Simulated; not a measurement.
The numbers below are computed, except where a source is named.
All-electron atom: Md2+ in [Rn] 5f13 (the NIST ground configuration). Code: a radial shooting solver on a logarithmic mesh with Libxc functionals. Model: scalar-relativistic Kohn-Sham, PBEsol, spin-polarised, spherical densities, finite nucleus; open shells are filled with parallel spins first (spin-orbit coupling, left out, can overturn this in heavy ions); Fermi nuclear charge, rms radius 5.89 fm (estimated from 0.836 A^(1/3) + 0.57 fm).

X-ray form factor f0, the Fourier transform of the density (f0(0) = 99):

sin(theta)/lambda (1/angstrom)  f0 (electrons)
0.05                                    98.059
0.1                                     95.404
0.15                                    91.465
0.2                                     86.778
0.25                                    81.830
0.3                                     76.974
0.4                                     68.249
0.5                                     61.080
0.6                                     55.220
0.8                                     46.206
1                                       39.589
1.25                                    33.340
1.5                                     28.325
2                                       20.620

Time and hardware: the run behind this took 0.38 s of wall time on one thread (processor not recorded).
